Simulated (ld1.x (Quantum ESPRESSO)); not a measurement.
**neptunium: TM pseudisation with LDA (PZ), non-relativistic reference atom.**

* Element: neptunium (Np)
* Generator: ld1.x (Quantum ESPRESSO) 7.5
* Type: norm-conserving Troullier–Martins (Kleinman–Bylander form)
* Functional: LDA (PZ)
* Relativity: non-relativistic
* Frozen core: [Rn]
* Valence charge: 7
* Reference configuration: 5f3.5 6d1.5 7s2 7p0
* Partial waves: 7s (bound): rc 3.85 bohr; 7p (bound, empty): rc 4.20 bohr; 6d (bound): rc 3.70 bohr; 5f (bound): rc 0.90 bohr
* Local potential: the f channel
* Core correction: none

All-electron outer shells of the reference configuration (LDA (PZ), non-relativistic, ld1.x):

```csv
shell,level (eV),outermost node (bohr),outermost maximum (bohr)
6s,-38.35,0.87,1.50
6p,-24.01,0.91,1.64
5f,-13.27,0.42,0.96
6d,-4.37,1.04,2.21
7s,-3.71,1.96,3.88
7p,-1.52,2.24,4.92
```

Q: Does the generator finish with these settings?

A: Yes, a potential is produced and its reference levels are reproduced.

Q: Estimate the cutoffs (Ry, on a coarse ladder) from which the occupation-weighted sum of valence levels, in a spherical-Bessel basis at the reference potential, stays within 10 and 1 mRy of its value at 400 Ry.

A: 230 Ry and 300 Ry.

Q: Does the potential have ghost states?

A: Ghost states, extra bound levels that the all-electron valence spectrum of the same l lacks: s at -791.9 eV, p at -469.8 eV, s at -217.8 eV, d at -113.6 eV, p at -89.1 eV and 1 more. A true bound ghost makes a file unfit for plane-wave use. The logarithmic derivative shows an extra or strongly shifted pseudo pole above the reference energy (p near 1.74 Ry).

Q: Which valence shell sets the plane-wave cutoff?

A: 5f: its level needs 260 Ry to come within 1 mRy, against 12 Ry for 6d.

Its largest configuration-test error is -1415 meV (5f5 6d1 7s0 7p0), which is poor. 3 of 9 tests not solved or not reliable. Not counted: 5f4 6d2 7s1 7p0 (solver errors, printed error +2.3 eV); 5f3.5 6d1.5 7s2 7p0 (spin-polarised) (solver errors, printed error -261 eV); 5f4 6d1 7s2 7p0 (spin-polarised) (solver errors, printed error -13.8 eV).

The calculation behind this took 2.7 s of wall time on one thread (processor not recorded).
